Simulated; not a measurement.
Reactions of `C[Si](S)(Cl)Cl`.

Program: an electronic-structure code. Geometries: PBE0-D4/def2-TZVP. ΔE: electronic, gas phase. CCSD(T)/CBS is the MP2 limit (def2-TZVPP, def2-QZVPP) plus CCSD(T) − MP2 in def2-TZVPP, frozen cores. This one scheme is used for every species. Double bonds are as drawn, so ΔE can hold a change between cis and trans. DFT in def2-TZVPP. Triplets are unrestricted, without spin–orbit coupling. def2 core potentials past Kr. For Ge, I, In outer-core shells are correlated without core-valence functions, which leaves a few kJ/mol of doubt a bond. Scalar relativity is left out up to krypton. Each species was taken in one conformer, which may not be the lowest.

```tsv
reaction	PBE-D4 (kJ/mol)	MP2/CBS(def2) (kJ/mol)	ωB97X-V (kJ/mol)
`C[Si](S)(Cl)Cl` + `CC1CB1F` → `C[SiH](S)Cl` + `CC1(Cl)CB1F`	151	163	156
`C[Si](S)(Cl)Cl` + CH₃OH → `CO[Si](S)(Cl)Cl` + CH₄	-95	-105	-103
`C[Si](S)(Cl)Cl` + `C[CH2][InH2]` → `C[CH](C)[InH2]` + `S[SiH](Cl)Cl`	65	64	66
`C[Si](S)(Cl)Cl` + H–F → `F[Si](S)(Cl)Cl` + CH₄	-125	-126	-135
`C[Si](S)(Cl)Cl` → `Cl[Si]Cl` + CH₃SH	264	301	284
`C[Si](S)(Cl)Cl` + NH₃ → `C[Si](N)(Cl)Cl` + H₂S	3	0	-8
`C[Si](S)(Cl)Cl` → `[CH2]` (triplet) + `S[SiH](Cl)Cl`	499	509	503
`C[Si](S)(Cl)Cl` + HI → `C[Si](Cl)(Cl)I` + H₂S	-21	-32	-20
`C[Si](S)(Cl)Cl` + `N=[CH][GeH2][SH]` → `S[Si](S)(Cl)Cl` + `[CH3][GeH2][CH]=N`	10	8	15
`C[Si](S)(Cl)Cl` + `C/C=C/C=O` → `C[Si](S)(Cl)C=O` + `C/C=C/Cl`	180	195	185
```

(1) Give the CCSD(T)/CBS values in the same order. (An estimate is asked.)

Largest T1 diagnostic: 0.014, for `C/C=C/C=O`.

## Answers

(1) The calculation gave: 157, -103, 62, -129, 277, -5, 493, -26, 11, 186 kJ/mol.

Wall times of runs on species here (2 to 13 atoms): PBE-D4/def2-TZVPP single point (26 runs), 0.2 to 8 s each on 2 to 4 threads, plus one NVIDIA H100 GPU for one of the runs; PBE0-D4/def2-TZVP vibrational analysis (19 runs), 1.2 s to 10 min each on 2 to 4 threads. They ran on various AMD EPYC, Arm Neoverse and Intel Xeon processors (where recorded). Some hosts and some GPUs were shared with other jobs. The program was a development build.
